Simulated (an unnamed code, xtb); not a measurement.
One start relaxed at several levels (xtb for GFN2-xTB, else the unnamed code in def2-TZVP; the unnamed code runs restricted): Se2Br2, start arrangement: two intended bridges, folded.

```xyz
4

Se     0.0723    -1.3266    -0.8605
Se     0.9623     0.5599     1.1252
Br     0.4036     1.2022    -1.3230
Br    -1.4382    -0.4355     1.0583
```
Charge 0, spin multiplicity 1.

Bonds are judged by distance (1.2 times the sum of covalent radii, 1.32 for bridging hydrogen, 1.5 where pieces are held stiffly; atoms across a flat four-ring of two O, N, S or halogen bridges, and doubly bridged s-block atoms, are not joined).

| level | first stationary point | lowering from it (kcal/mol) | final structure | point group | Br–Se bonds (Å) | Se–Se bonds (Å) | lowest mode (cm⁻¹) | rough cost (core-s, shared machine) |
|---|---|---|---|---|---|---|---|---|
| GFN2-xTB | minimum | 0.0 | a twisted (dihedral 90°) chain Br–Se–Se–Br Br[Se][Se]Br | C2 | 2.334 | 2.258 | 40 | - |
| PBE-D3(BJ) | minimum | 0.0 | … | C2 | … | … | 46 | 200 |

Task: Estimate the withheld PBE-D3(BJ) entries.

Result: 
- PBE-D3(BJ), final structure: a twisted (dihedral 88°) chain Br–Se–Se–Br Br[Se][Se]Br
- PBE-D3(BJ), Br–Se bonds (Å): 2.395
- PBE-D3(BJ), Se–Se bonds (Å): 2.241
